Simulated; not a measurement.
NO2, charge -1, singlet, at a GFN2-xTB geometry (a state made from the parent by changing its charge) (a gas-phase anion, which may not be bound at this level); the program with CAM-B3LYP/3-21G.

The program was given this input:
Input:
```yaml
crystal:
  periodic: [false, false, false]
  atoms:
    - {symbol: O, position_ang: [1.08426907, -0.21140789, -0.00015868]}
    - {symbol: N, position_ang: [0.00420718, 0.46024537, 0.01152242]}
    - {symbol: O, position_ang: [-1.08795035, -0.19130681, -0.00992344]}
basis:
  gaussian:
    orbitals: 3-21G.json
hamiltonian:
  xc: cam_b3lyp
total_charge: -1
```
The basis file holds 3-21G in the JSON format of the Basis Set Exchange.

The log (banner, timings and long lists left out):

```
Functional definition: CAM-B3LYP
305 factors; integrals over basis functions are off by at most 5.6e-5 eV
108 factors; integrals over basis functions are off by at most 2.0e-6 eV
mean field evaluation 1: about -5544.6363 eV, gradient 3.5e1 eV
mean field evaluation 2: about -5542.5011 eV, gradient 5.4e1 eV
mean field evaluation 4: about -5547.1649 eV, gradient 7.0e-1 eV
mean field evaluation 8: about -5547.1608 eV, gradient 9.2e-3 eV
mean field -5547.16082998 eV, -203.8544005012 hartree, gradient 4.4e-5 eV, S^2 0.000000; 0 other end points of the search recorded, 0 dependent functions left out
reference -5547.16087842 eV, -203.8544022813 hartree; 12, 12 occupied and 15, 15 virtual orbitals, 305 factors
Total energy: -5547.16087842 eV, -203.8544022813 hartree
```
